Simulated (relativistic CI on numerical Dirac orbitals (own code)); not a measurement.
## One change at a time: Mt C

Base calculation: Dirac-Coulomb-Breit CI, orbitals from a KLI potential per configuration, model QED, unscaled Slater integrals.

Configurations in the expansion (outside the closed core 1s2): 2s2 2p6, 2s2 2p5 3s, 2s2 2p5 3p, 2s2 2p5 3d, 2s 2p6 3s, 2s2 2p5 4s, 2s 2p6 3p, 2s2 2p5 4p, 2s2 2p4 3s2, 2s2 2p5 4d, 2s2 2p5 4f, 2s 2p6 3d, 2s2 2p4 3s 3p, 2s2 2p4 3s 3d, 2s2 2p4 3p2, 2s2 2p4 3p 3d. Levels of other configurations are missing.

Variants: (1) valence Slater integrals scaled by 0.9; (2) one mean potential for all configurations. Shifts of the energy above 2s2 2p6 1S_0, in eV, for the lowest level and the first level of each name with at least 55 % of one term (blank where a level changes its place among those of its configuration and J or its character, or is not in the variant):

| Level | Base | Δ(1) | Δ(2) |
| --- | --- | --- | --- |
| 2s2 2p6 1S_0 | 0.0 | 0.0 | 0.0 |
| 2s2 2p5 3s 3P°_2 | 17453.1 | +0.4 | -5.4 |
| 2s2 2p5 3s 1P°_1 | 17469.2 | -1.1 | -5.4 |
| 2s2 2p5 3p 3D_3 | 20403.4 | +0.3 | -5.1 |
| 2s2 2p5 3p 1P_1 | 20405.8 | +0.3 | -5.1 |
| 2s2 2p5 3p 3P_2 | 20428.3 | -1.5 | -5.1 |
| 2s2 2p5 3p 1S_0 | 20531.3 | -11.1 | -3.3 |
| 2s2 2p5 3d 3P°_0 | 20667.2 | +2.5 | -6.0 |
| 2s2 2p5 3d 3P°_1 | 20680.2 | +0.1 | -6.0 |
| 2s2 2p5 3d 3F°_4 | 21177.5 | +1.3 | -5.9 |
| 2s2 2p5 3d 3D°_3 | 21207.9 | -1.0 | -5.9 |
| 2s2 2p5 3d 1P°_1 | 21249.4 | -5.7 | -5.9 |
| 2s2 2p5 4s 3P°_2 | 26403.2 | -0.1 | -7.1 |
| 2s2 2p5 4s 1P°_1 | 26408.4 | -0.5 | -7.1 |
| 2s2 2p5 3s 3P°_0 | 26905.3 | +1.1 | -4.5 |
| 2s2 2p5 3s 3P°_1 | 26906.7 | +0.3 | -4.5 |
| 2s2 2p5 3p 3D_1 | 27161.2 | +2.7 | -4.5 |
| 2s2 2p5 3p 3P_0 | 27269.2 | -7.2 | -3.4 |
| 2s2 2p5 4p 1P_1 | 27604.6 | +0.3 | -6.8 |
| 2s2 2p5 4p 3D_3 | 27605.5 | 0.0 | -6.8 |
| 2s2 2p5 4p 3P_2 | 27615.0 | -0.7 | -6.8 |
| 2s2 2p5 4p 1S_0 | 27650.7 | -2.9 | -6.5 |

At this charge energies of transitions that change n are usually good to better than 1 %, and those within a shell (Δn = 0) to a few per cent.

Ionisation energy from the two ground configurations alone: base 36653.2 eV. The NIST ASD value (theoretical) is 36700 eV.

LS names give the leading component of a level, which can be under half, so a name can repeat, a term be missing and a line seem to break the LS rules.

Run times: 3 timed runs behind this needed 0.66 to 0.78 s of wall time each, on one thread (processor not recorded).
